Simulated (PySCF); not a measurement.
## Assigning NMR signals

Geometry:
```
atom   x (Å)   y (Å)   z (Å)
  C1   4.608  -0.298  -0.854
  C2   3.282  -0.251  -0.972
  C3   2.410   0.299   0.029
  C4   1.069   0.333  -0.086
  C5   0.214   0.937   0.893
  C6  -1.130   0.923   0.927
  N7  -1.988   0.215   0.105
  C8  -1.779  -0.998  -0.492
  C9  -2.905  -1.348  -1.178
 C10  -3.845  -0.307  -0.999
 C11  -3.258   0.625  -0.196
 H12   5.235  -0.714  -1.623
 H13   5.110   0.084   0.020
 H14   2.804  -0.642  -1.862
 H15   2.881   0.695   0.920
 H16   0.608  -0.066  -0.979
 H17   0.714   1.502   1.669
 H18  -1.647   1.528   1.662
 H19  -0.872  -1.548  -0.338
 H20  -3.052  -2.250  -1.740
 H21  -4.834  -0.263  -1.410
 H22  -3.635   1.562   0.166
```

Relativity neglected, single conformer, in vacuum, equivalent nuclei averaged. GIAO PBE0/pcSseg-1 shieldings; structure optimised with GFN2-xTB; PySCF 2.14.0 with density-fitted response routines.

Chemical shifts δ = σref − σ; ¹³C, ¹H vs TMS, all at this level.

Problem. Assign these signals to the numbered atoms. ¹³C{¹H} NMR (computed): δ 145.7 (CH), 142.9 (CH), 136.5 (CH), 133.2 (CH), 125.4 (CH2), 124.9 (CH), 123.6 (CH), 117.0 (CH).

Solution. 
145.7 → C2, alkene CH: as expected for a trigonal carbon in a double bond
142.9 → C3, alkene CH
136.5 → C4, alkene CH
133.2 → C6, alkene CH
125.4 → C1, terminal =CH2 carbon: as expected for a trigonal carbon in a double bond
124.9 → C8/C11, aromatic CH next to a ring nitrogen
123.6 → C5, alkene CH: as expected for a trigonal carbon in a double bond
117.0 → C9/C10, aromatic CH

C1 and C8/C11; C8/C11 and C5 lie closer than the usual error of such a calculation, so a measured spectrum could show them in the other order.

Problem. Assign these signals to the numbered atoms. ¹H NMR (600 MHz, computed): δ 7.06 (m, 1H), 6.87 (m, 2H), 6.73 (d, 1H), 6.72 (m, 1H), 6.54 (m, 1H), 6.53 (m, 2H), 5.96 (m, 1H), 5.59 (m, 1H), 5.49 (m, 1H).

Solution. 
```tsv
δ (ppm)	atoms	environment	reason
7.06	H16	hydrogen on an alkene CH	a vinylic proton, deshielded by the sp2 carbon and the C=C anisotropy
6.87	H19/H22	hydrogen on an aromatic CH next to a ring nitrogen	ring-current deshielding
6.73	H18	hydrogen on an alkene CH	olefinic region
6.72	H14	hydrogen on an alkene CH	–
6.54	H15	hydrogen on an alkene CH	–
6.53	H20/H21	hydrogen on an aromatic CH	it sits in the deshielding region of the aromatic ring current
5.96	H17	hydrogen on an alkene CH	attached to an sp2 carbon and in the plane of the double bond
5.59	H13	hydrogen on a terminal =CH2 carbon	olefinic region
5.49	H12	hydrogen on a terminal =CH2 carbon	–
```

H18 and H14; H15 and H20/H21; H13 and H12 lie closer than the usual error of such a calculation, so a measured spectrum could show them in the other order.

Shifts are as computed. Against solution values, carbons near 30 ppm lie about +3 ppm off and those near 130 ppm about +5 ppm. Of 1211 compounds with measured shifts, 218 miss one by over three times the rms of a fit or turn the order of signals round; such compounds aren't used in these exercises. No couplings were computed; multiplicities are counted from neighbouring protons, with m where these are inequivalent, close in shift, in a saturated or five-membered ring or joined by F or P, and br s for small geminal =CH2 splittings.

The PBE0/pcSseg-1 NMR shielding run behind this (22 atoms in its input) needed 61 s of wall time on one thread of Arm Neoverse V1, with a peak memory of 1.1 GiB. The host was shared with other jobs, which can slow a run.
